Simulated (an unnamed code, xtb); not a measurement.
# C5H10Si2: which of two isomers lies lower

Structure X is `CC#C[SiH]1C[SiH2]C1`, a singlet and structure Y is `C=C[Si@@H]1C=C[SiH2]C1`, a singlet. Both are isolated molecules in the gas phase, relaxed with r2SCAN-D4/def2-SVP; each stands in its lowest conformer found.

X (Å):

```xyz
17

C     0.8345    4.0043   -3.0154
C     1.1296    3.0330   -1.9797
C     1.3801    2.2138   -1.1041
C     1.6727   -0.7999   -0.4984
C     0.2007    0.6339    1.2731
Si    1.7310    0.9756    0.1905
Si   -0.0989   -0.9099    0.1961
H    -0.2352    4.2701   -3.0175
H     1.0849    3.6095   -4.0136
H     1.4114    4.9314   -2.8658
H     2.9799    1.3571    0.9197
H     1.8366   -0.9477   -1.5760
H     2.3620   -1.4638    0.0531
H    -1.1355   -0.6758   -0.8547
H    -0.4377   -2.1684    0.9330
H    -0.5802    1.4064    1.3326
H     0.4944    0.3555    2.3008
```

Y (Å):

```xyz
17

C     0.2429    3.2531   -3.0899
C     0.0159    2.3283   -2.1432
C     1.4065   -0.3133   -1.2663
C     1.1914   -1.0372   -0.1420
C     1.0188    1.7270    0.7753
Si    1.3567    1.5634   -1.0848
Si    0.9006   -0.0438    1.4307
H     1.2536    3.6255   -3.3001
H    -0.5646    3.6814   -3.6968
H    -1.0230    1.9989   -1.9859
H     2.6542    2.1909   -1.4946
H     1.5862   -0.8225   -2.2254
H     1.1960   -2.1370   -0.1811
H     1.9344   -0.3484    2.4707
H    -0.4351   -0.3508    2.0356
H     0.0848    2.2859    0.9551
H     1.8271    2.2875    1.2736
```

Quicker runs give these differences E(Y) − E(X): GFN2-xTB −3.6 kcal/mol; HF/STO-3G −4.2 kcal/mol (at GFN2-xTB geometries); r2SCAN-D4/def2-SVP//GFN2-xTB −12.5 kcal/mol.

**Question.** Estimate E(Y) − E(X) at the level CCSD(T)/def2-SVP + ΔMP2/def2-TZVPP.

**Answer.** Calculated at CCSD(T)/def2-SVP + ΔMP2/def2-TZVPP: E(Y) − E(X) = −11.2 kcal/mol, so structure Y lies lower.

The same difference at several levels:

| level | geometry | E(Y) − E(X) (kcal/mol) | departure from the last row (kcal/mol) | job, with rough time for the two |
| --- | --- | --- | --- | --- |
| GFN2-xTB | GFN2-xTB | −3.6 | +7.5 | optimisation |
| HF/STO-3G | GFN2-xTB | −4.2 | +6.9 | single point, 0.42 s |
| r2SCAN-D4/def2-SVP//GFN2-xTB | GFN2-xTB | −12.5 | −1.3 | single point, 4.7 s |
| r2SCAN-D4/def2-SVP | r2SCAN-D4/def2-SVP | −10.9 | +0.3 | optimisation, 1.9 min |
| HF/def2-SVP | r2SCAN-D4/def2-SVP | −12.8 | −1.6 | part of the CCSD(T) run |
| MP2/def2-SVP | r2SCAN-D4/def2-SVP | −7.9 | +3.3 | part of the CCSD(T) run |
| CCSD(T)/def2-SVP | r2SCAN-D4/def2-SVP | −12.5 | −1.3 | single point |
| CCSD(T)/def2-SVP + ΔMP2/def2-TZVPP | r2SCAN-D4/def2-SVP | −11.2 |  | single point, 94 s |

As drawn, Y has 2 C=C in place of 1 C–C, 1 C≡C. Structure X has a 4-membered ring, Y a 5-membered ring.

The levels shown agree on the order. The largest departure from CCSD(T)/def2-SVP + ΔMP2/def2-TZVPP is that of GFN2-xTB, 7.5 kcal/mol. A small imaginary or near-zero mode remains, so no thermal terms are given. The last row adds to CCSD(T) the change of the MP2 difference between the two basis sets, here +1.3 kcal/mol.

The correlated steps freeze 15 core orbitals. Programs: unnamed code, xtb 6.7.1; the last row on 4 threads of Arm Neoverse V2 on a shared host.

Wall times with 17 atoms in the input: unnamed code (10 runs), 0.2 to 67 s each. They ran on 4 threads of Arm Neoverse V2. Each time covers all that its run computed. The machines were shared with other jobs. The unnamed code was a development build.
